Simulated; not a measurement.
Values are calculated unless marked as measured or tabulated.
All-electron atom: Cf24+ in [Xe] 4f14 5d5 5f1 (not the ground configuration). Level of theory: scalar-relativistic Kohn-Sham, BLYP, spin-unpolarised, spherical densities, finite nucleus; Fermi nuclear charge, rms radius 5.84 fm (estimated from 0.836 A^(1/3) + 0.57 fm) (a radial shooting solver on a logarithmic mesh with Libxc functionals).

Normalised radial functions P(r) = r R(r), r in bohr:

```
   r/bohr * 5d, o 5f (the largest magnitude, 1.44, reaches the edge; | marks zero, & curves that meet)
0.0005878                             &
0.0007654                             &
 0.001005                             &
 0.001319                             &
 0.001717                             &
 0.002254                             &
 0.002958                             &
 0.003852                             &
 0.005056                             &
 0.006584                             &
 0.008642                             &
  0.01134                             &
  0.01477                             o*
  0.01939                             o *
  0.02525                             o  *
  0.03314                             o    *
  0.04349                             |o     *
  0.05664                             | o       *
  0.07434                             |  o        *
  0.09758                             |     o   *
   0.1271                             |   *     o
   0.1668                       *     |             o
   0.2172              *              |              o
    0.285               *             |         o
   0.3741                            &|
   0.4872               o             |                *
   0.6395     o                       |                          *
   0.8394      o                      |                     *
    1.093              o              |          *
    1.435                       o     |  *
    1.868                            o*
    2.452                             &
```

5d: eigenvalue -656.43 eV, 2 radial nodes at r = 0.143, 0.379 bohr, <r> = 0.691 bohr, 90 % of the charge inside 0.980 bohr. 5f: eigenvalue -506.36 eV, 1 radial node at r = 0.370 bohr, <r> = 0.766 bohr, 90 % of the charge inside 1.11 bohr.

The run behind this took 0.16 s of wall time on one thread (processor not recorded).
